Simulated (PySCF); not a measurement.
## Correlation energy of Sc (scandium, neutral)

[Ar] 3d1 4s2, 2D determinant. All numbers are calculated (PySCF 2.14, scalar relativity by spin-free X2C-1e, in ANO-RCC-VTZP (6s5p3d2f1g, 59 functions)). Frozen: [Ne]; 11 electrons correlated.

| level | correlation energy (mhartree) |
| --- | --- |
| CCSD | -339.84 |
| (T) | -11.01 |
| CCSD(T) | -350.85 |

Diagnostics: T1 = 0.019, D1 = 0.0656, largest double amplitude 0.131.

Problem. Is a single reference adequate?

Solution. Mostly. T1 lies below 0.03, but a double amplitude of this size points to a near-degeneracy that CCSD handles and MP2 describes poorly.
